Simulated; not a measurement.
A first, cheap relaxation of `S[SiH2]C1=CC1`.

```yaml
crystal:
  periodic: [false, false, false]
  atoms:
    - {symbol: S, position_ang: [-2.077600, -0.897100, -1.394600]}
    - {symbol: Si, position_ang: [-0.667600, -1.273600, 0.101400]}
    - {symbol: C, position_ang: [0.323300, 0.087600, 0.269200]}
    - {symbol: C, position_ang: [0.951700, 1.074200, 0.958100]}
    - {symbol: C, position_ang: [1.294600, 0.930400, -0.417200]}
    - {symbol: H, position_ang: [-2.636600, 0.248900, -0.811800]}
    - {symbol: H, position_ang: [0.108200, -2.483500, -0.304700]}
    - {symbol: H, position_ang: [-1.362400, -1.564200, 1.345100]}
    - {symbol: H, position_ang: [0.960800, 1.619000, 1.916300]}
    - {symbol: H, position_ang: [0.897300, 1.652700, -1.082600]}
    - {symbol: H, position_ang: [2.273700, 0.548500, -0.558700]}
basis:
  gaussian: {orbitals: def2-SVP}
hamiltonian: {xc: pbe, dispersion: d4}
relax: {f_tol: 0.03, max_steps: 200}
```

```sh
$ dft run in.yaml --threads 4 --pin off --events-out ev --progress --plain --max-ram 10444MiB
```

Shortened log:

```
Functional definition: PBE
mean field -21897.98611861 eV, -804.7361468709 hartree, gradient 8.5e-6 eV, S^2 0.000000; 0 other end points of the search recorded, 0 dependent functions left out
relax step   1: F+E_penalty+E_count = -21898.25920954 eV  Δ(F+E_penalty+E_count) = +0.000e0 eV  max|allowed force component| = 3.193e0 eV/Å  Δτ_max = 0.0000 Å  (29 SCF iters, accepted)
mean field -21898.65704256 eV, -804.7608028714 hartree, gradient 1.5e-5 eV, S^2 0.000000; 0 other end points of the search recorded, 0 dependent functions left out
relax step   2: F+E_penalty+E_count = -21898.92203283 eV  Δ(F+E_penalty+E_count) = -6.628e-1 eV  max|allowed force component| = 1.807e0 eV/Å  Δτ_max = 0.1322 Å  (29 SCF iters, accepted)
mean field -21898.79512187 eV, -804.7658771922 hartree, gradient 1.4e-5 eV, S^2 0.000000; 0 other end points of the search recorded, 0 dependent functions left out
relax step   3: F+E_penalty+E_count = -21899.05463121 eV  Δ(F+E_penalty+E_count) = -1.326e-1 eV  max|allowed force component| = 5.645e-1 eV/Å  Δτ_max = 0.1947 Å  (30 SCF iters, accepted)
mean field -21898.74921765 eV, -804.7641902432 hartree, gradient 1.4e-5 eV, S^2 0.000000; 0 other end points of the search recorded, 0 dependent functions left out
relax step   4: F+E_penalty+E_count = -21899.00844507 eV  Δ(F+E_penalty+E_count) = +4.619e-2 eV  max|allowed force component| = 1.459e0 eV/Å  Δτ_max = 0.2000 Å  (36 SCF iters, rejected (line search))
mean field -21898.83419241 eV, -804.7673130079 hartree, gradient 1.3e-5 eV, S^2 0.000000; 0 other end points of the search recorded, 0 dependent functions left out
relax step   5: F+E_penalty+E_count = -21899.09358988 eV  Δ(F+E_penalty+E_count) = -3.896e-2 eV  max|allowed force component| = 1.224e-1 eV/Å  Δτ_max = 0.0962 Å  (30 SCF iters, accepted)
mean field -21898.83608234 eV, -804.7673824616 hartree, gradient 1.4e-5 eV, S^2 0.000000; 0 other end points of the search recorded, 0 dependent functions left out
relax step   6: F+E_penalty+E_count = -21899.09648165 eV  Δ(F+E_penalty+E_count) = -2.892e-3 eV  max|allowed force component| = 1.392e-1 eV/Å  Δτ_max = 0.1000 Å  (29 SCF iters, accepted)
mean field -21898.83637326 eV, -804.7673931528 hartree, gradient 1.3e-5 eV, S^2 0.000000; 0 other end points of the search recorded, 0 dependent functions left out
relax step   7: F+E_penalty+E_count = -21899.09653125 eV  Δ(F+E_penalty+E_count) = -4.961e-5 eV  max|allowed force component| = 1.370e-1 eV/Å  Δτ_max = 0.0244 Å  (31 SCF iters, accepted)
mean field -21898.83823224 eV, -804.7674614693 hartree, gradient 1.3e-5 eV, S^2 0.000000; 0 other end points of the search recorded, 0 dependent functions left out
relax step   8: F+E_penalty+E_count = -21899.09837020 eV  Δ(F+E_penalty+E_count) = -1.839e-3 eV  max|allowed force component| = 1.924e-2 eV/Å  Δτ_max = 0.0188 Å  (31 SCF iters, accepted)
mean field -21898.83823224 eV, -804.7674614693 hartree, gradient 4.0e-5 eV, S^2 0.000000; 1 other end points of the search recorded, 0 dependent functions left out
Total energy: -21899.09840606 eV, -804.7770226806 hartree
Atom 0 at    -2.186207    -0.914017    -1.443526 Å, force    -0.006036    -0.000796    -0.000351 eV/Å
Atom 1 at    -0.743948    -1.332018     0.116737 Å, force     0.009436    -0.013102    -0.002540 eV/Å
Atom 2 at     0.409384     0.096770     0.319910 Å, force     0.010414     0.000580     0.002606 eV/Å
Atom 3 at     0.905873     1.112562     0.999503 Å, force    -0.011737     0.002602     0.001065 eV/Å
Atom 4 at     1.414850     1.006409    -0.400315 Å, force     0.019235    -0.010344     0.009522 eV/Å
Atom 5 at    -2.745315     0.137322    -0.779411 Å, force     0.002853    -0.003071    -0.000855 eV/Å
Atom 6 at    -0.000328    -2.534549    -0.388224 Å, force    -0.007380     0.004491    -0.000850 eV/Å
Atom 7 at    -1.410983    -1.642390     1.428502 Å, force     0.000438     0.006760    -0.000280 eV/Å
Atom 8 at     0.933158     1.676837     1.939046 Å, force    -0.000706     0.003414    -0.005244 eV/Å
Atom 9 at     1.046864     1.702625    -1.180928 Å, force    -0.007565     0.018447     0.000481 eV/Å
Atom 10 at     2.442051     0.633348    -0.590795 Å, force    -0.008953    -0.008983    -0.003553 eV/Å
Dipole moment:     0.040368     0.201540     0.277468 e Å
```

Run time 3.6 s (4 threads of an AMD EPYC 9R45 on a shared host); peak host memory 0.17 GiB.
